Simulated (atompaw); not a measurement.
## Scattering properties, PAW (atompaw) potential for Po (Z = 84)

atompaw 4.2.0.5 input, output lines left out:

```
Po 84
GGA-PBE scalarrelativistic loggrid 2001 logderivrange -6 5 276
6 6 5 4 0 0
6 1 2
0 0 0
c
c
c
c
c
v
c
c
c
c
v
c
c
v
c
2
1.95 1.60 1.45 1.00
y
-1.25
n
y
0.25
n
y
-3.2
n
custom polynom2 7 10 vanderbiltortho sinc
3 0.5 troulliermartins
1.95
1.95
1.95
1.95
1.95
1.95
```

The phase is arctan(r·u′/u) with u = r·R(r), unwrapped; energies in Ry, scanned from -6 to 5 Ry. A pole is an energy at which the radial function vanishes at the test radius. The pseudo phase is shifted by a multiple of π to meet the all-electron one at the reference energy, and phase errors are pseudo minus all-electron; the curves can meet again beyond the range given. Levels narrower than the energy grid can be missing from the lists of poles.

```json
{"channel": "s", "radius (bohr)": "1.96", "reference energy (Ry)": "-2.50", "poles, all-electron": "1.51", "poles, pseudo": "1.50", "unbroken range about the reference energy with phases within 0.05 rad": "the whole range", "phase error 1 Ry above the reference energy (rad)": "+0.000"}
{"channel": "p", "radius (bohr)": "1.96", "reference energy (Ry)": "-1.56", "poles, all-electron": "4.57", "poles, pseudo": "4.47", "unbroken range about the reference energy with phases within 0.05 rad": "the whole range", "phase error 1 Ry above the reference energy (rad)": "-0.000"}
{"channel": "d", "radius (bohr)": "1.96", "reference energy (Ry)": "-3.78", "poles, all-electron": "-3.22", "poles, pseudo": "-3.22", "unbroken range about the reference energy with phases within 0.05 rad": "below 1.7", "phase error 1 Ry above the reference energy (rad)": "-0.000"}
```

Note: ghost states, extra bound levels that the all-electron valence spectrum of the same l lacks: s at -7686.0 eV, p at -205.0 eV. A true bound ghost makes a file unfit for plane-wave use.

Phases in the d channel:

```json
{"E (Ry)": "-6.00", "all-electron": "1.265", "pseudo": "1.264"}
{"E (Ry)": "-5.52", "all-electron": "1.217", "pseudo": "1.217"}
{"E (Ry)": "-5.04", "all-electron": "1.127", "pseudo": "1.127"}
{"E (Ry)": "-4.56", "all-electron": "0.877", "pseudo": "0.877"}
{"E (Ry)": "-4.08", "all-electron": "-0.454", "pseudo": "-0.454"}
{"E (Ry)": "-3.60", "all-electron": "-1.404", "pseudo": "-1.404"}
{"E (Ry)": "-3.12", "all-electron": "-1.597", "pseudo": "-1.597"}
{"E (Ry)": "-2.64", "all-electron": "-1.681", "pseudo": "-1.681"}
{"E (Ry)": "-2.16", "all-electron": "-1.734", "pseudo": "-1.734"}
{"E (Ry)": "-1.68", "all-electron": "-1.778", "pseudo": "-1.778"}
{"E (Ry)": "-1.20", "all-electron": "-1.819", "pseudo": "-1.820"}
{"E (Ry)": "-0.72", "all-electron": "-1.864", "pseudo": "-1.865"}
{"E (Ry)": "-0.24", "all-electron": "-1.917", "pseudo": "-1.919"}
{"E (Ry)": "0.24", "all-electron": "-1.984", "pseudo": "-1.989"}
{"E (Ry)": "0.72", "all-electron": "-2.078", "pseudo": "-2.087"}
{"E (Ry)": "1.20", "all-electron": "-2.219", "pseudo": "-2.239"}
{"E (Ry)": "1.68", "all-electron": "-2.450", "pseudo": "-2.498"}
{"E (Ry)": "2.16", "all-electron": "-2.841", "pseudo": "-2.945"}
{"E (Ry)": "2.64", "all-electron": "-3.383", "pseudo": "-3.524"}
{"E (Ry)": "3.12", "all-electron": "-3.848", "pseudo": "-3.962"}
{"E (Ry)": "3.60", "all-electron": "-4.133", "pseudo": "-4.215"}
{"E (Ry)": "4.08", "all-electron": "-4.301", "pseudo": "-4.363"}
{"E (Ry)": "4.56", "all-electron": "-4.407", "pseudo": "-4.458"}
```

The phases are scanned on a grid, which can step over a narrow ghost, so a range of agreement may be shorter than given.

Time and hardware: the atompaw run behind this took 13 s on one thread (processor not recorded).
